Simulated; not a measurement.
All-electron atom: In4+ in [Kr] 4d7 4f2 (not the ground configuration). Calculated with a radial shooting solver on a logarithmic mesh with Libxc functionals: Dirac Kohn-Sham, XLYP, spin-unpolarised, spherical densities, finite nucleus; open shells fill j = l - 1/2 first; Fermi nuclear charge, rms radius 4.6156 fm.

X-ray form factor f0, the Fourier transform of the density (f0(0) = 45):

sin(theta)/lambda (1/angstrom)  f0 (electrons)
0.05                                    44.440
0.1                                     42.942
0.15                                    40.878
0.2                                     38.555
0.25                                    36.146
0.3                                     33.747
0.4                                     29.273
0.5                                     25.547
0.6                                     22.658
0.8                                     18.741
1                                       16.004
1.25                                    13.056
1.5                                     10.497
2                                        7.118

The calculation behind this needed 0.12 s on one thread (processor not recorded).
